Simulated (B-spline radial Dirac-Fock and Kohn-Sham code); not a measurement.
## Ionisation of each subshell: Hs⁶⁺

System: the Hs⁶⁺ ion, configuration 1s2 2s2 2p6 3s2 3p6 3d10 4s2 4p6 4d10 4f14 5s2 5p6 5d10 5f14 6s2 6p6 6d2 (predicted ground configuration); nuclear rms radius 5.9666 fm (A = 269).

Input of the calculation (task.json; shells as n, l, electrons):

```json
{"items": [{
  "Z": 108,
  "q": 6,
  "cfg": [[1, 0, 2], [2, 0, 2], [2, 1, 6], [3, 0, 2], [3, 1, 6], [3, 2, 10], [4, 0, 2], [4, 1, 6], [4, 2, 10], [4, 3, 14], [5, 0, 2], [5, 1, 6], [5, 2, 10], [5, 3, 14], [6, 0, 2], [6, 1, 6], [6, 2, 2]],
  "A": 269,
  "rrms": 5.9666,
  "do": ["binding"]
}]}
```

Launch: `python xray_run.py task.json out`

These are calculated numbers from an atomic code on a B-spline grid; the model is Dirac-Fock ΔSCF + Breit + QED. Electron correlation is not included. Energies are counted from the vacuum level.

All terms are in eV, carry their sign (relaxation lowers the binding energy) and add up to the binding energy; ⟨r⟩ is the mean radius of the orbital in the initial state.

| subshell | −ε (Koopmans) | relaxation | Breit | QED | binding energy | ⟨r⟩ (bohr) |
| --- | --- | --- | --- | --- | --- | --- |
| 1s | 174555.5 | -122.99 | -857.82 | -460.73 | 173114.0 | 0.011 |
| 2s | 35123.4 | -72.62 | -117.25 | -85.52 | 34848.0 | 0.043 |
| 2p1/2 | 34081.2 | -80.15 | -195.46 | -15.22 | 33790.4 | 0.034 |
| 2p3/2 | 25242.8 | -69.46 | -87.88 | -12.63 | 25072.8 | 0.047 |
| 3s | 9465.2 | -41.88 | -25.00 | -19.58 | 9378.7 | 0.114 |
| 3p1/2 | 8977.0 | -44.07 | -41.65 | -4.04 | 8887.3 | 0.106 |
| 3p3/2 | 6842.2 | -38.22 | -17.55 | -3.70 | 6782.7 | 0.128 |
| 3d3/2 | 6095.3 | -42.67 | -17.01 | 1.13 | 6036.7 | 0.110 |
| 3d5/2 | 5716.1 | -40.95 | -11.35 | 0.28 | 5664.1 | 0.116 |
| 4s | 2748.0 | -20.67 | -6.38 | -5.50 | 2715.5 | 0.245 |
| 4p1/2 | 2513.8 | -21.10 | -10.71 | -1.00 | 2481.0 | 0.241 |
| 4p3/2 | 1908.9 | -18.00 | -3.80 | -0.97 | 1886.1 | 0.281 |
| 4d3/2 | 1545.6 | -18.67 | -3.27 | 0.35 | 1524.0 | 0.273 |
| 4d5/2 | 1443.7 | -17.86 | -1.82 | 0.13 | 1424.1 | 0.285 |
| 4f5/2 | 966.6 | -19.39 | -0.55 | 0.39 | 947.0 | 0.265 |
| 4f7/2 | 937.4 | -18.95 | 0.11 | 0.28 | 918.9 | 0.270 |
| 5s | 756.6 | -8.60 | -1.64 | -1.55 | 744.8 | 0.491 |
| 5p1/2 | 653.1 | -8.35 | -2.71 | -0.24 | 641.8 | 0.502 |
| 5p3/2 | 487.2 | -6.53 | -0.77 | -0.23 | 479.6 | 0.583 |
| 5d3/2 | 334.6 | -5.87 | -0.53 | 0.11 | 328.3 | 0.625 |
| 5d5/2 | 310.0 | -5.41 | -0.19 | 0.05 | 304.5 | 0.651 |
| 5f5/2 | 130.6 | -3.98 | 0.11 | 0.08 | 126.8 | 0.782 |
| 5f7/2 | 125.9 | -3.77 | 0.21 | 0.06 | 122.4 | 0.801 |
| 6s | 192.5 | -1.72 | -0.35 | -0.37 | 190.1 | 1.029 |
| 6p1/2 | 154.4 | -1.53 | -0.54 | -0.05 | 152.3 | 1.099 |
| 6p3/2 | 119.5 | -0.90 | -0.12 | -0.04 | 118.5 | 1.306 |
| 6d | 75.52 | -0.39 | -0.02 | 0.02 | 75.13 | 1.678 |

For the deepest level, K (1s), the Breit terms make up -0.496 % of the binding energy, QED -0.266 % and orbital relaxation -0.071 %.

Spin-orbit splittings: 2p 8717.5 eV, 3p 2104.6 eV, 3d 372.7 eV, 4p 594.9 eV, 4d 99.90 eV, 4f 28.16 eV, 5p 162.1 eV, 5d 23.84 eV.

Going to the tabulated ground configuration of the next ion removes an electron from P4,5 (6d), computed at 75.13 eV. NIST lists 78.1 ± 0.5 eV as the ionisation energy of this species (semi-empirical), +2.97 eV from the computed value. Where a p, d or f shell is open in either ion the computed value averages over both j values and all terms, while the table refers to the lowest levels; that difference holds spin-orbit splitting (largest in heavy or highly charged ions), term energies where several electrons share open shells, and correlation, and it can reach 10 % or more.
